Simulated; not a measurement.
All-electron atom: At in [Hg] 6p5 (the NIST ground configuration). Method: Dirac Kohn-Sham, B86b exchange with PBE correlation, spin-unpolarised, spherical densities, finite nucleus; open shells fill j = l - 1/2 first; Fermi nuclear charge, rms radius 5.5391 fm; computed with a radial shooting solver on a logarithmic mesh with Libxc functionals.

Radial electron density D(r) = 4 pi r^2 rho(r):

```
   r/bohr * D(r) (the largest magnitude, 160, reaches the edge; | marks zero)
 0.001276 |      *
 0.001729 |          *
 0.002343 |               *
 0.003201 |                     *
 0.004339 |                             *
  0.00588 |                                    *
 0.008033 |                                         *
  0.01089 |                                          *
  0.01475 |                                        *
  0.02016 |                                     *
  0.02732 |                                         *
  0.03702 |                                                  *
  0.05058 |                                                      *
  0.06855 |                                              *
   0.0929 |                                            *
   0.1269 |                                                    *
    0.172 |                                          *
   0.2331 |                              *
   0.3185 |                                   *
   0.4316 |                           *
    0.585 |             *
   0.7928 |         *
    1.083 |     *
    1.468 |  *
    1.989 | *
    2.718 |*
    3.683 *
    4.992 *
    6.819 *
    9.242 *
```

D(r) has 4 maxima, at r = 0.0101, 0.0471, 0.131, 0.331 bohr, and minima at 0.0202, 0.0837, 0.237 bohr, inside which lie 2.04, 11.02, 30.15 electrons.

Cost: the run behind this took 0.16 s of wall time on one thread (processor not recorded).
